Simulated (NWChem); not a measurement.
Molecule: AlH3SOF2; SMILES of its parts S.[OH][Al]([F])[F]

```xyz
8

Al     0.0004    -0.6476    -0.0561
F      1.4165    -1.0401     0.7309
F     -1.4103    -1.0440     0.7386
O     -0.0044    -0.5328    -1.7606
H     -0.0071    -1.2810    -2.3586
S     -0.0014     1.8173     0.2346
H      0.9717     1.9755    -0.6920
H     -0.9791     1.9734    -0.6875
```
Atoms are numbered in this order, from 1.

This is a stationary point of PBE0/def2-SVP (NWChem), point group Cs. 

Q: Is it a minimum? If not, what does it relax to?

A: No. It has an imaginary frequency of 97i cm⁻¹. Following that mode (on a finer grid) lowers the energy by 0.8 kcal/mol and ends, with real frequencies alone, at point group C1:
```xyz
8

Al     0.0207    -0.6215    -0.0789
F      1.2462    -1.2466     0.8600
F     -1.5105    -0.6999     0.5846
O      0.1773    -0.6046    -1.7810
H      0.4625    -1.3495    -2.3112
S      0.2227     1.8541     0.0592
H      0.0501     1.8583    -1.2845
H     -1.0984     1.9877     0.3190
```
